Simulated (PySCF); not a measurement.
AlH₃. Atoms are numbered in the order given.

```xyz
4

Al     0.0000     0.0000     0.0000
H      1.5827     0.0000     0.0000
H     -0.7913     1.3707     0.0000
H     -0.7913    -1.3707     0.0000
```
Charge 0, spin multiplicity 1.

Coordinates come from a ωB97X-D3(BJ)/def2-TZVPD optimisation. The isomer is the one that the SMILES or the coordinates give; other isomers of the formula were not compared.

Calculation: M06-2X/def2-TZVPD (PySCF).

Mulliken values depend strongly on the basis, most of all with diffuse functions as here. ESP charges are fitted to the potential on shells at 1.4 to 2.0 van der Waals radii. Atomic charges (e):

| atom | meta-Löwdin | IAO | Mulliken | ESP fit |
|---|---|---|---|---|
| Al1 | 0.44 | 0.64 | 0.33 | 0.84 |
| H2 | -0.15 | -0.21 | -0.11 | -0.28 |
| H3 | -0.15 | -0.21 | -0.11 | -0.28 |
| H4 | -0.15 | -0.21 | -0.11 | -0.28 |
